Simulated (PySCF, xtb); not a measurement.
trans-(1S,2S)-1,2-dimethylcyclopropane (C5H10), SMILES C[C@H]1C[C@@H]1C.

xtb 6.7.1 with GFN2-xTB at its own geometry gives an orbital gap of 9.52 eV and a dipole moment of 0.12 D.

Geometry: PBE0-D3(BJ)/def2-SVP.

Question: What does B3LYP/def2-TZVP in PySCF give? (An estimate is asked for; the answer gives what the named calculation found.)

Answer: gap 8.56 eV (levels -7.40 and 1.16 eV), dipole 0.12 D.
